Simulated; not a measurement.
Og I, configuration [Rn] 5f14 6d10 7s2 7p4 6f2 (a chosen configuration; the ground configuration is not known). Calculated with a radial shooting solver on a logarithmic mesh with Libxc functionals: scalar-relativistic Kohn-Sham, BLYP, spin-unpolarised, spherical densities, finite nucleus; Fermi nuclear charge, rms radius 6.14 fm (estimated from 0.836 A^(1/3) + 0.57 fm).

Local quantities along the radius. ELF = 1/(1 + alpha^2) is the electron localisation function; alpha = (tau - tau_W)/tau_unif compares the Pauli kinetic energy density with that of the uniform gas; -r V(r) is the screened charge that the Kohn-Sham potential presents (atomic units); s = |grad rho|/(2 (3 pi^2)^(1/3) rho^(4/3)) is the reduced gradient. tau is taken from the large components.

r (bohr)	ELF	alpha	-r V(r)	s
0.0006111	1.000	0.01086	117.4	1.177
0.0007287	1.000	0.01266	117.3	1.093
0.0008759	1.000	0.01506	117.2	1.016
0.001045	1.000	0.01803	117.0	0.9537
0.001256	1.000	0.02212	116.8	0.8987
0.001497	0.999	0.02739	116.5	0.8560
0.0018	0.999	0.03500	116.2	0.8216
0.002146	0.998	0.04534	115.8	0.7983
0.002579	0.996	0.06117	115.4	0.7839
0.003076	0.993	0.08408	114.9	0.7795
0.003697	0.985	0.1216	114.4	0.7843
0.004409	0.969	0.1797	113.7	0.7965
0.005299	0.927	0.2805	112.9	0.8133
0.006319	0.838	0.4402	112.0	0.8250
0.007595	0.669	0.7035	111.0	0.8147
0.009057	0.480	1.041	109.8	0.7581
0.01089	0.353	1.353	108.4	0.6314
0.01298	0.338	1.398	106.8	0.4717
0.0156	0.432	1.148	105.0	0.3386
0.01861	0.584	0.8440	102.9	0.2894
0.02237	0.714	0.6331	100.5	0.3097
0.02667	0.760	0.5622	97.96	0.3686
0.03206	0.714	0.6322	94.92	0.4425
0.03823	0.565	0.8782	91.68	0.4847
0.04595	0.384	1.266	87.92	0.4270
0.05479	0.361	1.331	83.98	0.2770
0.06586	0.515	0.9700	79.54	0.1907
0.07853	0.667	0.7070	74.94	0.2360
0.0944	0.673	0.6969	69.80	0.3432
0.1126	0.507	0.9865	64.61	0.4105
0.1353	0.347	1.373	58.96	0.3080
0.1613	0.455	1.094	53.48	0.1677
0.1939	0.660	0.7177	47.74	0.2154
0.2313	0.682	0.6828	42.31	0.3646
0.278	0.476	1.050	36.84	0.4994
0.3315	0.297	1.539	31.82	0.3751
0.3984	0.478	1.044	26.91	0.1902
0.4751	0.645	0.7425	22.47	0.2631
0.5711	0.590	0.8342	18.21	0.3980
0.681	0.463	1.076	14.68	0.4614
0.8186	0.446	1.115	11.58	0.4342
0.9761	0.531	0.9389	9.143	0.4374
1.173	0.560	0.8857	7.062	0.5154
1.399	0.508	0.9845	5.487	0.6089
1.682	0.455	1.095	4.234	0.6875
2.005	0.456	1.092	3.352	0.7624
2.41	0.477	1.048	2.678	0.9070
2.874	0.418	1.180	2.197	1.169
3.455	0.200	1.998	1.816	1.598
4.12	0.037	5.066	1.541	1.993
4.952	0.007	11.69	1.296	1.748
5.905	0.006	13.04	1.090	1.023
7.098	0.008	10.82	0.9800	0.7174
8.464	0.011	9.471	0.8929	0.7702
10.17	0.012	8.943	0.7892	0.9760
12.13	0.011	9.308	0.6856	1.295
14.58	0.008	10.96	0.5777	1.815
17.39	0.005	14.69	0.4807	2.618
20.9	0.002	23.43	0.3905	4.076
24.92	0.001	43.57	0.3159	6.698
29.96	0.000	102.6	0.2478	12.38
35.72	0.000	292.3	0.1916	24.78

On this mesh the ELF has minima near r = 0.013, 0.055, 0.14, 0.33, 0.82 bohr, which separate the shells, and maxima near 0.027 (0.76), 0.094 (0.67), 0.23 (0.68), 0.48 (0.64), 1.2 (0.56), 2.4 (0.48).

Self-consistent cycle (total energy in hartree, residual of the potential): 1: -54164.31162, 2e+01; 2: -54165.32622, 1e+01; 3: -54159.18352, 1e+00; 4: -54158.12178, 3e-01; 5: -54158.08203, 2e-01; 6: -54158.12286, 6e-02; 7: -54158.12869, 7e-04; 8: -54158.12888, 2e-03; 9: -54158.12891, 8e-04; 10: -54158.12891, 2e-05; 11: -54158.12891, 4e-05; 12: -54158.12891, 2e-05; 13: -54158.12891, 3e-07; 14: -54158.12891, 3e-07; 15: -54158.12891, 8e-08; 16: -54158.12891, 4e-09.

Cost: the calculation behind this took 0.31 s (wall time) on one thread (processor not recorded).
